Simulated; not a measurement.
Reactions of C2H4BFO (`CB(F)C=O`).

Isolated molecules relaxed with PBE0-D4/def2-TZVP; ΔE leaves out vibrations. CBS: MP2 limit from def2 TZ/QZ plus the TZ coupled-cluster correction, frozen cores. This one scheme is used for every species. DFT in def2-TZVPP. def2 core potentials past Kr. For Br, In, Se, Sn outer-core shells are correlated without core-valence functions, which leaves a few kJ/mol of doubt a bond. Scalar relativity is left out up to krypton. One conformer a species, not always the lowest.

```
                                                                reaction  CCSD(T)/CBS(def2) (kJ/mol)
                            `CB(F)C=O` + `C[SeH]` → `C[Se]B(C)F` + `C=O`                           ?
  `CB(F)C=O` + `[NH2][In]([OH])[Br]` → `CB(O)C=O` + `[NH2][In]([F])[Br]`                           ?
                               `CB(F)C=O` + `NBCl` → `CB(N)F` + `O=CBCl`                           7
`CB(F)C=O` + `[CH3][SnH2][SiH2]F` → `CB(F)[SiH2]F` + `[CH3][SnH2][CH]=O`                          58
                 `CB(F)C=O` + `FC(F)[SiH3]` → `O=CC(F)(F)[SiH3]` + `CBF`                           4
                       `CB(F)C=O` + `OC1(O)BC1` → `COC1(O)BC1` + `O=CBF`                           ?
                                 `CB(F)C=O` + `N#CO` → `N#COC=O` + `CBF`                         -13
                             `CB(F)C=O` + `C=CCC` → `C=CCB(C)F` + `CC=O`                         -54
                `CB(F)C=O` + `S[CH2][ZnH]` → `O=CBF` + `[CH3][Zn][CH2]S`                          20
                                     `CB(F)C=O` + H₂O → `CB(O)F` + `C=O`                        -158
```

Question: Fill in the missing values. (Estimate.)

Answer: the program gave: `CB(F)C=O` + `C[SeH]` → `C[Se]B(C)F` + `C=O`: -85.7 kJ/mol; `CB(F)C=O` + `[NH2][In]([OH])[Br]` → `CB(O)C=O` + `[NH2][In]([F])[Br]`: -43.2 kJ/mol; `CB(F)C=O` + `OC1(O)BC1` → `COC1(O)BC1` + `O=CBF`: +96.3 kJ/mol.

Largest T1 diagnostic: 0.017, for `N#COC=O`.

Wall-clock times of runs on species here (3 to 14 atoms): PBE0-D4/def2-TZVPP single point (28 runs), 0.2 to 6 s each on 2 to 4 threads; PBE0-D4/def2-TZVP vibrational analysis (22 runs), 0.8 s to 5.4 min each on 2 to 4 threads, plus one NVIDIA H100 GPU for one of the runs. They ran on various AMD EPYC, Arm Neoverse and Intel Xeon processors (where recorded). Some hosts and some GPUs were shared, so the times are rough. The program was a development build.
